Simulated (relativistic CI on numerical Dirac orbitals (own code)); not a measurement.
Energy levels of Pa XCI

Method of calculation: Dirac equation for one electron, model QED (radiative potential, 1s self-energy scaled to tabulated hydrogen-like ionisation energies) (own radial code, finite nucleus).

Configurations in the expansion: 1s, 2s, 2p, 3s, 3p, 3d, 4s, 4p, 4d, 4f, 5s, 5p, 5d, 5f, 5g, 6s, 6p, 6d. Levels of other configurations are missing.

The lowest level is 1s 2S_1/2, with 100 % of that term; Hund's rules for 1s give 2S with J = 1/2, in agreement.

| No. | Configuration | Term | J | E (Ry) | % | Landé g | Lifetime (s) |
| --- | --- | --- | --- | --- | --- | --- | --- |
| 1 | 1s | 2S | 1/2 | 0.00 | 100 | 1.668 |  |
| 2 | 2p | 2P° | 1/2 | 6997.12 | 100 | 0.579 | 2.22e-17 |
| 3 | 2s | 2S | 1/2 | 7002.13 | 100 | 1.915 |  |
| 4 | 2p | 2P° | 3/2 | 7315.19 | 100 | 1.274 | 2.63e-17 |
| 5 | 3p | 2P° | 1/2 | 8394.35 | 100 | 0.629 | 8.13e-17 |
| 6 | 3s | 2S | 1/2 | 8395.83 | 100 | 1.965 | 9.58e-16 |
| 7 | 3d | 2D | 3/2 | 8489.02 | 100 | 0.772 | 1.82e-16 |
| 8 | 3p | 2P° | 3/2 | 8489.24 | 100 | 1.307 | 8.28e-17 |
| 9 | 3d | 2D | 5/2 | 8513.48 | 100 | 1.175 | 2.17e-16 |
| 10 | 4p | 2P° | 1/2 | 8869.14 | 100 | 0.645 | 1.98e-16 |
| 11 | 4s | 2S | 1/2 | 8869.75 | 100 | 1.982 | 1.50e-15 |
| 12 | 4d | 2D | 3/2 | 8908.59 | 100 | 0.784 | 4.10e-16 |
| 13 | 4p | 2P° | 3/2 | 8908.68 | 100 | 1.319 | 1.91e-16 |
| 14 | 4f | 2F° | 5/2 | 8918.98 | 100 | 0.842 | 9.70e-16 |
| 15 | 4d | 2D | 5/2 | 8919.01 | 100 | 1.186 | 4.92e-16 |
| 16 | 4f | 2F° | 7/2 | 8923.92 | 100 | 1.129 | 1.02e-15 |
| 17 | 5p | 2P° | 1/2 | 9083.07 | 100 | 0.653 | 3.93e-16 |
| 18 | 5s | 2S | 1/2 | 9083.38 | 100 | 1.989 | 2.47e-15 |
| 19 | 5d | 2D | 3/2 | 9103.03 | 100 | 0.790 | 7.80e-16 |
| 20 | 5p | 2P° | 3/2 | 9103.07 | 100 | 1.324 | 3.67e-16 |
| 21 | 5f | 2F° | 5/2 | 9108.35 | 100 | 0.848 | 1.84e-15 |
| 22 | 5d | 2D | 5/2 | 9108.36 | 100 | 1.191 | 9.38e-16 |
| 23 | 5g | 2G | 7/2 | 9110.89 | 100 | 0.880 | 3.27e-15 |
| 24 | 5f | 2F° | 7/2 | 9110.89 | 100 | 1.134 | 1.95e-15 |
| 25 | 5g | 2G | 9/2 | 9112.38 | 100 | 1.102 | 3.35e-15 |
| 26 | 6p | 2P° | 1/2 | 9196.94 | 100 | 0.657 | 6.87e-16 |
| 27 | 6s | 2S | 1/2 | 9197.12 | 100 | 1.993 | 3.90e-15 |
| 28 | 6d | 2D | 3/2 | 9208.37 | 100 | 0.793 | 1.33e-15 |
| 29 | 6p | 2P° | 3/2 | 9208.40 | 100 | 1.327 | 6.30e-16 |
| 30 | 6d | 2D | 5/2 | 9211.46 | 100 | 1.194 | 1.60e-15 |

Energies count from the lowest computed level; ° marks odd parity; lifetimes are radiative, by E1, M1, E2, M2 decay to levels of this space only; some are left blank where a channel outside the calculation adds to the decay or the decay crosses a small, uncertain gap.

Timing: a run of the calculation behind this took 0.85 s on one thread (processor not recorded).
